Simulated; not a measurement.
The fermium ion Fm2+, 98 electrons, occupied as [Rn] 5f12. Calculated with a radial shooting solver on a logarithmic mesh with Libxc functionals: Dirac Kohn-Sham, PBE, spin-unpolarised, spherical densities, point nucleus; open shells fill j = l - 1/2 first.

Unscreened Slater integrals over Kohn-Sham orbitals (hartree). Large and small components are both included.

F0(5f7/2,5f7/2): 0.80901
F2(5f7/2,5f7/2): 0.39420
F4(5f7/2,5f7/2): 0.25542
F6(5f7/2,5f7/2): 0.18692
F0(5f7/2,5f5/2): 0.82340
F2(5f7/2,5f5/2): 0.40197
F4(5f7/2,5f5/2): 0.26075
G2(5f7/2,5f5/2): 0.40128
G4(5f7/2,5f5/2): 0.26040
G6(5f7/2,5f5/2): 0.19069
F0(5f7/2,6p3/2): 0.61517
F2(5f7/2,6p3/2): 0.25944
G2(5f7/2,6p3/2): 0.16489
G4(5f7/2,6p3/2): 0.12120
F0(5f7/2,6p1/2): 0.69925
G4(5f7/2,6p1/2): 0.17253
F0(5f5/2,5f5/2): 0.83848
F2(5f5/2,5f5/2): 0.41054
F4(5f5/2,5f5/2): 0.26672
F0(5f5/2,6p3/2): 0.62101
F2(5f5/2,6p3/2): 0.25664
G2(5f5/2,6p3/2): 0.15654
G4(5f5/2,6p3/2): 0.11608
F0(5f5/2,6p1/2): 0.70785
G2(5f5/2,6p1/2): 0.23337
F0(6p3/2,6p3/2): 0.53741
F2(6p3/2,6p3/2): 0.29277
F0(6p3/2,6p1/2): 0.58122
G2(6p3/2,6p1/2): 0.28837
F0(6p1/2,6p1/2): 0.64323

Cost: the calculation behind this took 0.24 s of wall time on one thread (processor not recorded).
